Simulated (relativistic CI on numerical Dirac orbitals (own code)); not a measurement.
## Radial parameters of Pa⁷⁺

Calculated at this level of theory: Dirac-Coulomb-Breit CI, KLI orbitals optimised for each configuration, a model potential for QED, unscaled Slater integrals (own radial code, finite nucleus).

Slater integrals F^k, G^k are unscaled and averaged over j, outside the closed core [Xe] 4f14 5d10; ζ comes from projecting the Hamiltonian with its Breit term on Σ l·s of the shell.

- 6s2 6p4: F^2(6p,6p) = 65653, ζ(6p) = 58769 cm⁻¹; <r>(6p) = 1.649, <r^2>(6p) = 3.025 (bohr units).
- 6s 6p5: G^1(6s,6p) = 81721, ζ(6p) = 58168 cm⁻¹; <r>(6s) = 1.425, <r^2>(6s) = 2.254, <r>(6p) = 1.646, <r^2>(6p) = 3.015 (bohr units).
- 6s2 6p3 5f: F^2(6p,6p) = 65217, ζ(6p) = 57515, F^2(6p,5f) = 61952, G^2(6p,5f) = 41812, G^4(6p,5f) = 31438, ζ(5f) = 1702.9 cm⁻¹; <r>(6p) = 1.661, <r^2>(6p) = 3.068, <r>(5f) = 1.275, <r^2>(5f) = 1.889 (bohr units).

Averages of the first 10 configurations, taken without configuration mixing, which lowers the lowest level and can move excited configurations by several eV; other configurations of the list can lie among them:

```json
{"Configuration": "6s2 6p4", "Parity": "even", "States": "15", "Average energy above the lowest level (eV)": "9.0"}
{"Configuration": "6s 6p5", "Parity": "odd", "States": "12", "Average energy above the lowest level (eV)": "38.1"}
{"Configuration": "6s2 6p3 5f", "Parity": "even", "States": "280", "Average energy above the lowest level (eV)": "26.0"}
{"Configuration": "6s2 6p3 6d", "Parity": "odd", "States": "200", "Average energy above the lowest level (eV)": "40.4"}
{"Configuration": "6p6", "Parity": "even", "States": "1", "Average energy above the lowest level (eV)": "70.1"}
{"Configuration": "6s2 6p3 6f", "Parity": "even", "States": "280", "Average energy above the lowest level (eV)": "66.9"}
{"Configuration": "6s 6p4 6d", "Parity": "even", "States": "300", "Average energy above the lowest level (eV)": "68.4"}
{"Configuration": "6s2 6p2 5f 6d", "Parity": "odd", "States": "2100", "Average energy above the lowest level (eV)": "57.0"}
{"Configuration": "6s2 6p3 7s", "Parity": "odd", "States": "40", "Average energy above the lowest level (eV)": "48.6"}
{"Configuration": "6s2 6p2 5f 7s", "Parity": "odd", "States": "420", "Average energy above the lowest level (eV)": "64.6"}
```

The calculation behind this took 5.5 s of wall time on one thread of AMD EPYC 7R43 (Zen 3). The host was shared with other jobs.
